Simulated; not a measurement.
`C[N](C)[SnH2][OH]` → H₂ + `C[N](C)[Sn][OH]`  (stannylene formation by 1,1-elimination)

Calculated with an electronic-structure code (gas phase, PBE0-D4/def2-TZVP geometries, no zero-point term in ΔE). CCSD(T)/CBS adds triple-zeta CCSD(T) − MP2 to the extrapolated MP2 energy (def2 sets, frozen cores). This one scheme is used for every species. DFT in def2-TZVPP. def2 core potentials past Kr. For Sn outer-core shells are correlated without core-valence functions, which leaves a few kJ/mol of doubt a bond. One conformer a species, not always the lowest.

| level | ΔE (kJ/mol) |
| --- | --- |
| r2SCAN-D4 | -37.7 |
| CCSD/def2-TZVPP | -20.8 |

**Question.** What does CCSD(T)/CBS give? (Best estimate.)

**Answer.** The program gave: -31.6 kJ/mol. The listed levels differ from it by -6.1, 10.8 kJ/mol.

Largest T1 diagnostic among the species: 0.017.

From PBE to PBE0 (25 % exact exchange), in def2-TZVPP and without D4, ΔE moves by +23.6 kJ/mol. In def2-TZVPP, CCSD(T) changes the Hartree–Fock value by −17.3 kJ/mol (the triples alone add −4.6 kJ/mol) and MP2 changes it by −30.7 kJ/mol.

CCSD(T)/CBS has its own doubt, a few kJ/mol and more with outer-core shells, so smaller differences from it don't rank the levels.

Wall times of runs on species here: PBE0-D4/def2-TZVP vibrational analysis (2 runs), 0.15 s to 4.2 min each. They ran on 2 to 4 threads of Arm Neoverse V1 (where recorded). Some shared hosts; development build.
